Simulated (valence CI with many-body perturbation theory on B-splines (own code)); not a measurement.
E1 transitions of Hs V

Calculated by relativistic CI+MBPT: four valence electrons over a frozen Dirac-Fock core [Rn] 5f14, a basis of 7 s, 7 p, 8 d, 6 f, 4 g, 1 h functions for each j, with the one-electron correlation potential Σ1 (screened to all orders), the two-electron term Σ2, the three-electron term Σ3, Breit, model QED; selected single and double excitations, second order for the rest (own B-spline code, finite nucleus).

No measured spectrum was set against this ion. As an estimate, terms of the open shell hold to 2 to 4 % of their energy, and close levels can change places; different configurations can be misplaced against each other by 1,000 to 8,000 cm⁻¹. Among the levels kept, up to 330 cm⁻¹ of a level comes from second order outside the variational space, and about a tenth of that is noise between levels of different J, which matters for small intervals.

Lines 251 to 300 of 573 in falling wavelength, among levels below 195600 cm⁻¹, chosen from the strongest by gf and those to the six lowest levels. Wavelengths and rates use the calculated energies, so an error of 2000 cm⁻¹ moves a line at 87.20 nm by 1.7 % and its rate by three times that or more. Electric multipoles are in the length gauge, E1 and E2 with the static RPA response of the core. Weak lines are less certain than strong ones. Lines between different terms over intervals too small for the method are left out, as are lines whose strength nearly cancels. Where a level lies close to another of its J and parity, the split of strength between their lines is uncertain. The highest levels of a list are the least certain.

Levels are named by their leading jj configuration (3d3/2^4 stands for four electrons in 3d with j = 3/2), which in mixed levels can hold well under half, so a name can repeat and another be missing. Letters in brackets count levels of one name in rising energy.

| λ vac (nm) | Upper | Lower | A (s⁻¹) | log gf | Branch % |
| --- | --- | --- | --- | --- | --- |
| 87.20 | (6d3/2^2 6d5/2 7p1/2) J=3 [c] | (6d3/2^3 6d5/2) J=4 | 2.14e+08 | -0.77 | 9.8 |
| 87.18 | (6d3/2 6d5/2^2 7p3/2) J=3 [a] | (6d3/2 6d5/2^2 7s) J=4 [a] | 6.34e+08 | -0.30 | 13.8 |
| 87.06 | (6d3/2 6d5/2^2 7p3/2) J=3 [f] | (6d3/2 6d5/2^2 7s) J=4 [c] | 2.47e+08 | -0.71 | 3.0 |
| 86.98 | (6d3/2 6d5/2 7s 7p1/2) J=3 [c] | (6d3/2 6d5/2^3) J=4 [a] | 3.42e+08 | -0.57 | 10.1 |
| 86.92 | (6d3/2 6d5/2^2 7p3/2) J=4 [d] | (6d3/2 6d5/2^2 7s) J=3 [a] | 4.77e+08 | -0.31 | 17.0 |
| 86.86 | (6d3/2^3 7p3/2) J=0 | (6d3/2^3 7s) J=1 | 9.79e+08 | -0.96 | 23.6 |
| 86.81 | (6d3/2^2 7s 7p1/2) J=1 [a] | (6d3/2^3 6d5/2) J=2 | 6.03e+08 | -0.69 | 26.4 |
| 86.78 | (6d3/2^2 6d5/2 7p1/2) J=1 [a] | (6d3/2^4) J=0 | 5.14e+07 | -1.76 | 4.6 |
| 86.78 | (6d3/2^2 6d5/2 7p3/2) J=1 [c] | (6d3/2^2 6d5/2 7s) J=1 [a] | 5.32e+08 | -0.74 | 11.9 |
| 86.75 | (6d3/2^2 6d5/2 7p3/2) J=3 [c] | (6d3/2^2 6d5/2 7s) J=4 [a] | 4.64e+08 | -0.44 | 8.9 |
| 86.74 | (6d5/2^2 7s 7p1/2) J=3 | (6d5/2^4) J=2 | 2.35e+08 | -0.73 | 6.4 |
| 86.66 | (6d3/2 6d5/2 7s 7p1/2) J=2 [d] | (6d3/2^2 6d5/2 7s) J=1 [a] | 5.15e+08 | -0.54 | 13.1 |
| 86.55 | (6d3/2 6d5/2^2 7p3/2) J=3 [c] | (6d3/2 6d5/2^3) J=3 [c] | 7.29e+08 | -0.24 | 16.0 |
| 86.53 | (6d3/2 6d5/2^2 7p3/2) J=5 [b] | (6d3/2 6d5/2^2 7s) J=4 [a] | 9.43e+08 | 0.07 | 27.3 |
| 86.50 | (6d3/2 6d5/2^2 7p3/2) J=5 [d] | (6d3/2 6d5/2^2 7s) J=6 | 2.19e+08 | -0.57 | 3.6 |
| 86.25 | (6d3/2^2 6d5/2 7p3/2) J=5 [a] | (6d3/2^2 6d5/2 7s) J=4 [a] | 9.09e+08 | 0.05 | 27.2 |
| 86.21 | (6d3/2^2 6d5/2 7p3/2) J=4 [a] | (6d3/2^2 6d5/2^2) J=4 [b] | 2.05e+08 | -0.69 | 4.3 |
| 86.13 | (6d3/2^3 7p3/2) J=3 | (6d3/2^3 7s) J=2 | 1.98e+09 | 0.19 | 37.9 |
| 86.11 | (6d3/2^2 6d5/2 7p3/2) J=3 [f] | (6d3/2 6d5/2^3) J=2 [a] | 2.69e+08 | -0.68 | 3.6 |
| 86.11 | (6d3/2 6d5/2^2 7p3/2) J=1 [a] | (6d3/2 6d5/2^2 7s) J=1 [a] | 8.18e+08 | -0.56 | 21.1 |
| 86.09 | (6d3/2 6d5/2 7s 7p3/2) J=3 | (6d3/2 6d5/2^3) J=4 [b] | 2.87e+08 | -0.65 | 4.4 |
| 86.05 | (6d3/2^2 6d5/2 7p3/2) J=2 [c] | (6d3/2^2 6d5/2^2) J=2 [c] | 5.73e+08 | -0.50 | 15.5 |
| 86.02 | (6d3/2 6d5/2^2 7p1/2) J=1 [b] | (6d3/2^3 7s) J=2 | 5.41e+08 | -0.74 | 11.0 |
| 85.99 | (6d3/2^2 7s 7p3/2) J=3 | (6d3/2^2 6d5/2 7s) J=4 [b] | 4.53e+08 | -0.45 | 10.4 |
| 85.93 | (6d3/2^2 7s 7p3/2) J=4 | (6d3/2^2 6d5/2 7s) J=3 [c] | 1.67e+09 | 0.22 | 30.3 |
| 85.93 | (6d3/2 6d5/2^2 7p3/2) J=5 [c] | (6d3/2 6d5/2^2 7s) J=5 [a] | 8.84e+08 | 0.03 | 14.5 |
| 85.90 | (6d5/2^3 7p1/2) J=5 | (6d3/2^2 6d5/2 7s) J=5 | 4.67e+08 | -0.25 | 11.8 |
| 85.88 | (6d3/2^2 6d5/2 7p3/2) J=6 | (6d3/2^2 6d5/2 7s) J=5 | 3.06e+09 | 0.64 | 71.6 |
| 85.83 | (6d3/2^2 6d5/2 7p3/2) J=4 [b] | (6d3/2^2 6d5/2 7s) J=5 | 7.04e+08 | -0.16 | 18.7 |
| 85.70 | (6d3/2 6d5/2^2 7p3/2) J=3 [f] | (6d3/2 6d5/2^2 7s) J=3 [a] | 4.99e+08 | -0.42 | 6.1 |
| 85.70 | (6d3/2 6d5/2^2 7p3/2) J=4 [c] | (6d3/2 6d5/2^2 7s) J=5 [a] | 6.17e+08 | -0.21 | 15.4 |
| 85.64 | (6d3/2 6d5/2^2 7p3/2) J=2 [b] | (6d3/2 6d5/2^2 7s) J=1 [a] | 5.42e+08 | -0.53 | 10.4 |
| 85.61 | (6d3/2 6d5/2^2 7p1/2) J=5 [a] | (6d3/2^3 6d5/2) J=4 | 3.26e+07 | -1.40 | 2.2 |
| 85.60 | (6d3/2 6d5/2 7s 7p3/2) J=5 | (6d3/2 6d5/2^2 7s) J=6 | 1.13e+09 | 0.13 | 26.3 |
| 85.51 | (6d3/2 6d5/2^2 7p3/2) J=4 [b] | (6d3/2 6d5/2^3) J=3 [b] | 2.85e+08 | -0.55 | 5.0 |
| 85.40 | (6d3/2 6d5/2 7s 7p1/2) J=4 [c] | (6d3/2^2 6d5/2 7s) J=3 [a] | 1.16e+09 | 0.06 | 41.6 |
| 85.34 | (6d3/2 6d5/2^2 7p3/2) J=2 [e] | (6d3/2 6d5/2^2 7s) J=2 [a] | 7.04e+08 | -0.42 | 14.7 |
| 85.17 | (6d3/2 6d5/2^2 7p3/2) J=3 [d] | (6d5/2^4) J=2 | 3.14e+08 | -0.62 | 6.1 |
| 85.11 | (6d3/2 6d5/2^2 7p3/2) J=5 [a] | (6d3/2 6d5/2^3) J=6 | 1.67e+08 | -0.70 | 5.1 |
| 85.10 | (6d3/2^2 6d5/2 7p1/2) J=3 [c] | (6d3/2^3 6d5/2) J=2 | 7.60e+07 | -1.24 | 3.5 |
| 85.08 | (6d3/2^3 7p3/2) J=1 | (6d3/2^3 7s) J=1 | 2.04e+09 | -0.18 | 44.1 |
| 84.99 | (6d3/2^2 6d5/2 7p3/2) J=2 [a] | (6d3/2^2 6d5/2 7s) J=2 [a] | 9.51e+08 | -0.29 | 21.0 |
| 84.98 | (6d3/2 6d5/2^2 7p3/2) J=2 [a] | (6d3/2 6d5/2^3) J=3 [b] | 5.03e+08 | -0.56 | 10.2 |
| 84.96 | (6d5/2^3 7p1/2) J=2 | (6d3/2 6d5/2^3) J=3 [a] | 3.37e+08 | -0.74 | 11.2 |
| 84.94 | (6d3/2 6d5/2 7s 7p3/2) J=5 | (6d3/2 6d5/2^2 7s) J=4 [b] | 1.53e+08 | -0.74 | 3.6 |
| 84.91 | (6d3/2^3 7p3/2) J=2 | (6d3/2^3 7s) J=2 | 2.61e+09 | 0.15 | 37.7 |
| 84.90 | (6d5/2^3 7p1/2) J=5 | (6d3/2^2 6d5/2 7s) J=4 [a] | 1.70e+09 | 0.30 | 43.0 |
| 84.82 | (6d3/2 6d5/2^2 7p3/2) J=2 [c] | (6d3/2 6d5/2^3) J=3 [c] | 4.91e+08 | -0.58 | 12.4 |
| 84.79 | (6d3/2 6d5/2^2 7p1/2) J=2 [b] | (6d3/2^3 7s) J=1 | 3.15e+07 | -1.77 | 1.6 |
| 84.74 | (6d3/2 6d5/2^2 7p1/2) J=4 [b] | (6d3/2^3 6d5/2) J=3 | 7.97e+07 | -1.11 | 3.2 |

Time and hardware: the run behind this took 12 min on one thread of Arm Neoverse N1. The host was shared with other jobs.
